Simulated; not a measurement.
Reactions of C2H4BNS, SMILES `SC=C1BN1`.

Calculated with an electronic-structure code (gas phase, PBE0-D4/def2-TZVP geometries, no zero-point term in ΔE). CCSD(T)/CBS is the MP2 limit (def2-TZVPP, def2-QZVPP) plus CCSD(T) − MP2 in def2-TZVPP, frozen cores. This one scheme is used for every species, atoms too. Double bonds are as drawn, so ΔE can hold a change between cis and trans. DFT in def2-TZVPP. Open shells (•) are unrestricted, without spin–orbit coupling. Spin–orbit coupling would lower the free atoms: a little for B, C, S. One conformer a species, not always the lowest.

```
                                 reaction  revPBE-D4 (eV)  MP2/CBS(def2) (eV)  r2SCAN-D4 (eV)  CCSD/CBS(def2) (eV)
  `S/C=C1/BN1` + H–F → `F/C=C1/BN1` + H₂S            0.53                0.75            0.45                 0.56
                `S/C=C1/BN1` → `B1C=NCS1`           -1.80               -1.76           -1.75                -1.74
                `S/C=C1/BN1` → `C=C1SB1N`           -2.13               -2.18           -2.19                -2.08
`S/C=C1/BN1` → B• + 2 C• + 4 H• + N• + S•           36.72               37.03           36.55                35.23
```

Q: Give the CCSD(T)/CBS values in the same order. (An estimate is asked.)

A: Computed: 0.59, -1.80, -2.12, 36.00 eV.

Largest T1 diagnostic: 0.017, for `B1C=NCS1`.

Wall-clock times of runs on species here (2 to 9 atoms): revPBE-D4/def2-TZVPP single point (6 runs), 0.15 to 3 s each; PBE0-D4/def2-TZVP vibrational analysis (6 runs), 1.2 s to 3.1 min each. They ran on 2 threads of various AMD EPYC, Arm Neoverse and Intel Xeon processors (where recorded). Some hosts were shared, so the times are rough. The program was a development build.
